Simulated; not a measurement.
Program: an electronic-structure code. Geometries: PBE0-D4/def2-TZVP. ΔE: electronic, gas phase. CCSD(T)/CBS is the MP2 limit (def2-TZVPP, def2-QZVPP) plus CCSD(T) − MP2 in def2-TZVPP, frozen cores. DFT in def2-TZVPP. For Ge outer-core shells are correlated without core-valence functions, which leaves a few kJ/mol of doubt a bond. Scalar relativity is left out up to krypton. Each species was taken in one conformer, which may not be the lowest.

Consider the cleavage of the B–Ge bond: `CC[BH][GeH3]` + `[SiH3]S` → `CCBS[SiH3]` + GeH₄.

`CC[BH][GeH3]`:

```xyz
13

C    -1.457    0.426   -0.647
C    -0.282    1.242   -0.129
B     1.013    0.521    0.325
Ge    1.153   -1.534    0.529
H    -1.769   -0.328    0.080
H    -2.326    1.052   -0.865
H    -1.194   -0.102   -1.568
H    -0.573    1.801    0.781
H    -0.016    2.050   -0.825
H     1.963    1.198    0.604
H     0.922   -2.230   -0.830
H     0.058   -2.073    1.475
H     2.508   -2.024    1.071
```

`[SiH3]S`:

```xyz
6

Si    0.058    0.072    0.520
S     0.373   -0.847   -1.384
H     0.489    1.493    0.519
H     0.893   -0.710    1.462
H    -1.368    0.005    0.930
H    -0.446   -0.013   -2.047
```

`CCBS[SiH3]`:

```xyz
14

C    -0.861    0.691    2.226
C    -1.136    0.814    0.727
B    -0.050    0.151   -0.175
S    -0.517   -0.782   -1.632
Si    1.441   -1.275   -2.367
H    -1.597    1.243    2.815
H     0.129    1.076    2.480
H    -0.898   -0.352    2.550
H    -2.145    0.466    0.485
H    -1.118    1.881    0.452
H     1.116    0.274    0.083
H     2.194   -0.040   -2.696
H     1.254   -2.088   -3.594
H     2.188   -2.060   -1.354
```

GeH₄:

Cartesian coordinates in Å:
```
Ge 0.000 0.000 0.000
H -0.078 0.569 -1.423
H 1.463 -0.297 0.352
H -0.818 -1.296 0.079
H -0.567 1.024 0.992
```

(1) Is it downhill or uphill in electronic energy at CCSD(T)/CBS, and by how much? (Best estimate.)

(2) What do these levels give: ωB97X-V, r2SCAN, SCS-MP2/def2-TZVPP, SCS-MP2/def2-QZVPP, HF/CBS(def2), CCSD/CBS(def2)? (An estimate is asked.)

Largest T1 diagnostic among the species: 0.012.

Results:

(1) Computed: Downhill: ΔE = -98.6 kJ/mol.

(2) Computed: ωB97X-V -99.7, r2SCAN -103.1, SCS-MP2/def2-TZVPP -104.7, SCS-MP2/def2-QZVPP -104.2, HF/CBS(def2) -101.1, CCSD/CBS(def2) -95.6 kJ/mol.

Wall-clock times of runs on species here (5 to 14 atoms): PBE0-D4/def2-TZVPP single point (4 runs), 0.7 to 4.4 s each on 2 to 4 threads; wB97X-V/def2-TZVPP single point (4 runs), 1.9 to 11 s each on 2 to 4 threads; PBE0-D4/def2-TZVP relaxation (4 runs), 2.5 to 47 s each on 2 to 4 threads; CCSD(T)/def2-QZVPP single point, 33 s on 2 threads; MP2/def2-QZVPP single point (3 runs), 5.5 to 36 s each on 2 to 4 threads; CCSD(T)/def2-TZVPP single point (4 runs), 2.8 s to 15 min each on 2 to 4 threads. The processor was Arm Neoverse V1 (where recorded). Some hosts were shared, so the times are rough. The program was a development build.
